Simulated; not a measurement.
Geometry optimisation of CH₇N₃Si (`N[SiH]1NCN1`).

```yaml
crystal:
  periodic: [false, false, false]
  atoms:
    - {symbol: N, position_ang: [-1.699565, 1.232607, -0.371109]}
    - {symbol: Si, position_ang: [-0.535010, -0.013659, -0.611604]}
    - {symbol: N, position_ang: [-0.063184, -1.078061, 0.716139]}
    - {symbol: C, position_ang: [1.334764, -0.613768, 0.641003]}
    - {symbol: N, position_ang: [1.168237, 0.375619, -0.431689]}
    - {symbol: H, position_ang: [-2.545704, 1.294733, -0.938838]}
    - {symbol: H, position_ang: [-1.753549, 1.793616, 0.480638]}
    - {symbol: H, position_ang: [-1.000071, -0.641161, -1.900876]}
    - {symbol: H, position_ang: [-0.234838, -2.076725, 0.853079]}
    - {symbol: H, position_ang: [1.702114, -0.161277, 1.598194]}
    - {symbol: H, position_ang: [2.046365, -1.436716, 0.374177]}
    - {symbol: H, position_ang: [1.657441, 1.269392, -0.375314]}
basis:
  gaussian: {orbitals: def2-TZVP}
hamiltonian: {xc: pbe0, dispersion: d4}
relax: {f_tol: 0.005, max_steps: 150}
```

```sh
$ dft run in.yaml --threads 4 --pin off --events-out ev --progress --plain --max-ram 10444MiB
```

It prints (some lines left out):

```
Functional definition: PBE0
mean field -13492.87118424 eV, -495.8538702242 hartree, gradient 3.1e-5 eV, S^2 0.000000; 0 other end points of the search recorded, 0 dependent functions left out
relax step   1: F+E_penalty+E_count = -13493.08404210 eV  Δ(F+E_penalty+E_count) = +0.000e0 eV  max|allowed force component| = 6.856e-1 eV/Å  Δτ_max = 0.0000 Å  (28 SCF iters, accepted)
mean field -13492.93685451 eV, -495.8562835621 hartree, gradient 2.6e-5 eV, S^2 0.000000; 0 other end points of the search recorded, 0 dependent functions left out
relax step   2: F+E_penalty+E_count = -13493.15112138 eV  Δ(F+E_penalty+E_count) = -6.708e-2 eV  max|allowed force component| = 3.644e-1 eV/Å  Δτ_max = 0.0298 Å  (31 SCF iters, accepted)
mean field -13492.94821118 eV, -495.8567009120 hartree, gradient 2.7e-5 eV, S^2 0.000000; 0 other end points of the search recorded, 0 dependent functions left out
relax step   3: F+E_penalty+E_count = -13493.16351810 eV  Δ(F+E_penalty+E_count) = -1.240e-2 eV  max|allowed force component| = 6.067e-2 eV/Å  Δτ_max = 0.0211 Å  (31 SCF iters, accepted)
mean field -13492.94932164 eV, -495.8567417208 hartree, gradient 2.6e-5 eV, S^2 0.000000; 0 other end points of the search recorded, 0 dependent functions left out
relax step   4: F+E_penalty+E_count = -13493.16457681 eV  Δ(F+E_penalty+E_count) = -1.059e-3 eV  max|allowed force component| = 1.326e-1 eV/Å  Δτ_max = 0.0182 Å  (30 SCF iters, accepted)
mean field -13492.94980284 eV, -495.8567594044 hartree, gradient 2.5e-5 eV, S^2 0.000000; 0 other end points of the search recorded, 0 dependent functions left out
relax step   5: F+E_penalty+E_count = -13493.16496456 eV  Δ(F+E_penalty+E_count) = -3.877e-4 eV  max|allowed force component| = 4.357e-2 eV/Å  Δτ_max = 0.0067 Å  (31 SCF iters, accepted)
mean field -13492.94995212 eV, -495.8567648906 hartree, gradient 2.4e-5 eV, S^2 0.000000; 0 other end points of the search recorded, 0 dependent functions left out
relax step   6: F+E_penalty+E_count = -13493.16509951 eV  Δ(F+E_penalty+E_count) = -1.350e-4 eV  max|allowed force component| = 2.149e-2 eV/Å  Δτ_max = 0.0122 Å  (30 SCF iters, accepted)
mean field -13492.95001521 eV, -495.8567672090 hartree, gradient 2.5e-5 eV, S^2 0.000000; 0 other end points of the search recorded, 0 dependent functions left out
relax step   7: F+E_penalty+E_count = -13493.16515677 eV  Δ(F+E_penalty+E_count) = -5.726e-5 eV  max|allowed force component| = 1.420e-2 eV/Å  Δτ_max = 0.0033 Å  (32 SCF iters, accepted)
mean field -13492.95004366 eV, -495.8567682545 hartree, gradient 2.5e-5 eV, S^2 0.000000; 0 other end points of the search recorded, 0 dependent functions left out
relax step   8: F+E_penalty+E_count = -13493.16518681 eV  Δ(F+E_penalty+E_count) = -3.004e-5 eV  max|allowed force component| = 8.189e-3 eV/Å  Δτ_max = 0.0060 Å  (31 SCF iters, accepted)
mean field -13492.95005024 eV, -495.8567684962 hartree, gradient 2.5e-5 eV, S^2 0.000000; 0 other end points of the search recorded, 0 dependent functions left out
relax step   9: F+E_penalty+E_count = -13493.16519210 eV  Δ(F+E_penalty+E_count) = -5.289e-6 eV  max|allowed force component| = 1.878e-3 eV/Å  Δτ_max = 0.0023 Å  (32 SCF iters, accepted)
mean field -13492.95005024 eV, -495.8567684962 hartree, gradient 2.5e-5 eV, S^2 0.000000; 1 other end points of the search recorded, 0 dependent functions left out
Total energy: -13493.16522523 eV, -495.8646760313 hartree
Atom 0 at    -1.698845     1.187759    -0.340973 Å, force     0.000778     0.000390     0.000783 eV/Å
Atom 1 at    -0.524022    -0.010170    -0.591320 Å, force    -0.000810     0.000600    -0.000132 eV/Å
Atom 2 at    -0.067077    -1.061150     0.707257 Å, force     0.001878     0.000511    -0.000837 eV/Å
Atom 3 at     1.327147    -0.608590     0.633679 Å, force    -0.001444    -0.000674     0.000916 eV/Å
Atom 4 at     1.148315     0.379717    -0.428138 Å, force    -0.000483     0.000821    -0.001573 eV/Å
Atom 5 at    -2.486734     1.299201    -0.954927 Å, force     0.000213     0.000068    -0.000394 eV/Å
Atom 6 at    -1.757607     1.757186     0.485972 Å, force    -0.000454    -0.000744    -0.000265 eV/Å
Atom 7 at    -0.965156    -0.627143    -1.872684 Å, force     0.000208    -0.000130     0.000965 eV/Å
Atom 8 at    -0.248144    -2.038137     0.862510 Å, force    -0.000511    -0.000487    -0.000048 eV/Å
Atom 9 at     1.680692    -0.166756     1.576140 Å, force     0.000143     0.000042     0.000195 eV/Å
Atom 10 at     2.017222    -1.415031     0.349300 Å, force     0.000326    -0.000284     0.000425 eV/Å
Atom 11 at     1.651209     1.247716    -0.393016 Å, force     0.000154    -0.000113    -0.000035 eV/Å
Dipole moment:    -0.107088     0.140634     0.124896 e Å
```

Run time 35 s (4 threads of an Arm Neoverse V1 on a shared host); peak host memory 0.5 GiB.
